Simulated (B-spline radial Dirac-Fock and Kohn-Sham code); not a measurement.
## Magnetic form factor of the 4d shell of U⁵⁵⁺

System: U⁵⁵⁺, [Kr] 4d1.

Input file task.json (cfg lists n, l and occupation; rrms is the nuclear radius in fm):

```json
{"items": [{
  "Z": 92,
  "q": 55,
  "cfg": [[1, 0, 2], [2, 0, 2], [2, 1, 6], [3, 0, 2], [3, 1, 6], [3, 2, 10], [4, 0, 2], [4, 1, 6], [4, 2, 1]],
  "A": 238,
  "rrms": 5.8571,
  "do": ["scatter"],
  "s": [0.0, 0.05, 0.1, 0.15, 0.2, 0.25, 0.3, 0.35, 0.4, 0.45, 0.5, 0.6, 0.7, 0.8, 0.9, 1.0, 1.1, 1.2, 1.4, 1.6, 1.8, 2.0, 2.5, 3.0, 3.5, 4.0, 5.0, 6.0],
  "pz": [0, 0.1, 0.2, 0.3, 0.4, 0.5, 0.6, 0.8, 1.0, 1.2, 1.4, 1.6, 1.8, 2.0, 2.5, 3.0, 4.0, 5.0, 7.0, 10.0, 15.0, 20.0, 30.0, 40.0, 60.0, 100.0],
  "hv_scatter": [1000, 2000, 20000, 30000, 50000, 100000, 200000, 500000]
}]}
```

Command: `python xray_run.py task.json out`

These are calculated numbers from a radial atomic solver; the model is relativistic Hartree-Fock (Dirac-Fock) wave functions, averaged over the configuration. ⟨j_K⟩ is the integral of the 4d radial density with the spherical Bessel function j_K(4πsr), s = sin θ/λ.

```csv
s (Å⁻¹),⟨j0⟩,⟨j2⟩,⟨j4⟩
0,1.0000,0.0000,0.0000
0.05,0.9981,0.0008,0.0000
0.1,0.9923,0.0031,0.0000
0.15,0.9827,0.0069,0.0000
0.2,0.9694,0.0122,0.0001
0.25,0.9526,0.0188,0.0001
0.3,0.9323,0.0267,0.0003
0.35,0.9089,0.0358,0.0005
0.4,0.8825,0.0459,0.0008
0.45,0.8534,0.0569,0.0013
0.5,0.8218,0.0687,0.0019
0.6,0.7526,0.0938,0.0037
0.7,0.6772,0.1199,0.0066
0.8,0.5983,0.1457,0.0106
0.9,0.5183,0.1699,0.0158
1,0.4397,0.1914,0.0224
1.1,0.3644,0.2093,0.0303
1.2,0.2943,0.2230,0.0392
1.4,0.1744,0.2360,0.0597
1.6,0.0862,0.2302,0.0812
```

Radial moments of the shell: ⟨r²⟩ = 0.1051, ⟨r⁴⟩ = 0.01606, ⟨r⁶⟩ = 0.003190 in powers of bohr.
